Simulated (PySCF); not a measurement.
Compound: trimethyl phosphate, C₃H₉O₄P.
Bonds: C1–O2, O2–P3, P3–O4 (double), P3–O5, O5–C6, P3–O7, O7–C8. Hydrogens: H9, H10, H11 on C1; H12, H13, H14 on C6; H15, H16, H17 on C8.

Computed by this run: PBE0/def2-SV(P) geometry optimisation, gas phase in PySCF 2.14.0; density fitting, grid level 1; the optimiser is geomeTRIC in internal coordinates, started from a GFN2-xTB structure.

Step 0: E = -20708.0712 eV
```
atom  x, y, z in Å  |  force x, y, z in eV/Å
C1      2.3191   -1.1228    0.0569   -0.321  -0.061  -0.147
O2      1.0088   -1.0376   -0.4796    0.086  -0.075  -0.068
P3      0.0016    0.0039    0.1858   -0.032  -0.046  -0.713
O4      0.0610    0.1005    1.6471    0.051   0.068   1.002
O5     -1.4054   -0.4358   -0.4216   -0.110  -0.047  -0.061
C6     -2.1290   -1.4502    0.2562    0.103   0.285  -0.187
O7      0.3163    1.3502   -0.6086    0.009   0.092  -0.076
C8     -0.2000    2.5605   -0.0785    0.192  -0.248  -0.155
H9      2.9644   -0.3755   -0.4070    0.286   0.277  -0.224
H10     2.2956   -0.9617    1.1362    0.049  -0.002   0.407
H11     2.6894   -2.1231   -0.1664    0.185  -0.328  -0.065
H12    -1.8054   -2.4349   -0.0842    0.098  -0.407  -0.173
H13    -3.1821   -1.3029    0.0172   -0.376  -0.005  -0.060
H14    -1.9717   -1.3694    1.3333   -0.028   0.013   0.409
H15    -0.2014    2.5224    1.0123    0.025   0.075   0.404
H16     0.4491    3.3637   -0.4264    0.189   0.318  -0.108
H17    -1.2173    2.7250   -0.4364   -0.406   0.091  -0.186
```

Problem. Estimate the geometry and energy of step 1. (The exact step hangs on the optimiser's Hessian estimate; all steps are aligned on step 0, rigid shifts and turns removed.)

Solution. E = -20708.1253 eV, largest force 0.111 eV/Å
```
atom  x, y, z in Å  |  force x, y, z in eV/Å
C1      2.3476   -1.1371    0.0428    0.045   0.013   0.028
O2      1.0165   -1.0290   -0.4314   -0.023  -0.004   0.013
P3      0.0044    0.0077    0.2510   -0.002   0.001   0.058
O4      0.0678    0.1041    1.7274    0.003  -0.001  -0.111
O5     -1.4034   -0.4393   -0.3679    0.011   0.021   0.016
C6     -2.1571   -1.4704    0.2461   -0.009  -0.043   0.027
O7      0.3100    1.3551   -0.5582    0.006  -0.014   0.024
C8     -0.2027    2.5928   -0.0956   -0.033   0.029   0.026
H9      2.9917   -0.3789   -0.4393   -0.040  -0.023   0.009
H10     2.3842   -1.0089    1.1391    0.006  -0.008  -0.028
H11     2.7118   -2.1428   -0.2221   -0.028   0.035  -0.008
H12    -1.8259   -2.4596   -0.1196   -0.001   0.046   0.006
H13    -3.2127   -1.3171   -0.0305    0.045   0.006  -0.008
H14    -2.0548   -1.4299    1.3450   -0.009  -0.002  -0.026
H15    -0.2135    2.6239    1.0083    0.002   0.010  -0.028
H16     0.4562    3.3885   -0.4790   -0.015  -0.044  -0.006
H17    -1.2269    2.7531   -0.4796    0.041  -0.022   0.007
```

The energy changes by -0.0541 eV. The first-order estimate −F·Δx gives -0.1092 eV and the mean of the old and new forces, exact on a quadratic surface, -0.0521 eV. The step makes an angle of 77° with the force vector and moves no atom by more than 0.103 Å.

The cost below is that of the whole optimisation. Time: 48 s; peak memory 0.64 GiB. Hardware: an Intel Xeon Platinum 8488C with one thread, no GPU, shared host with 192 logical CPUs at a one-minute load of 34.
